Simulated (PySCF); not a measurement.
An unknown shows these calculated signals:

¹H NMR (300 MHz, computed): δ 5.54 (m, 1H), 5.41 (m, 1H), 5.21 (m, 1H), 4.04 (d, 3H), 2.78 (m, 1H), 2.06 (m, 1H), 1.48 (m, 1H), 1.42 (m, 1H), 1.31 (m, 1H).

¹³C{¹H} NMR (computed): δ 26.7 (CH2), 7.5 (CH2), 3.9 (CH).

- structure optimised with GFN2-xTB
- shieldings: GIAO PBE0/pcSseg-1
- code: PySCF 2.14
- non-relativistic, in vacuum, one averaged value for each set of equivalent atoms, a single conformation

δ = σ(ref) − σ, references computed at the same level: TMS for ¹H, ¹³C.

Problem. Which of these does the molecule contain: a Si–H bond, an amide, an OH group, an S-methyl group?

Solution. 
- A Si–H bond: yes (δH 4.04 (d)).
- An amide: no.
- An OH group: no.
- An S-methyl group: no.

The data belong to SMILES [SiH3][C@@H]1CC[Si@@H]1[SiH2]Cl, C3H11ClSi3; they needn't prove each group on their own.

Carbon signals by region: 3 below 50 ppm.

Shifts are as computed. Against solution values, carbons near 30 ppm lie about +3 ppm off and those near 130 ppm about +5 ppm. Of 1211 compounds with measured shifts, 218 miss one by over three times the rms of a fit or turn the order of signals round; such compounds aren't used in these exercises. No couplings were computed; multiplicities are counted from neighbouring protons, with m where these are inequivalent, close in shift, in a saturated or five-membered ring or joined by F or P, and br s for small geminal =CH2 splittings.

Time and hardware: the PBE0/pcSseg-1 NMR shielding run behind this (18 atoms in its input) took 82 s of wall time on one thread of Arm Neoverse N1, with a peak memory of 0.9 GiB. The host was shared with other jobs, which can slow a run.
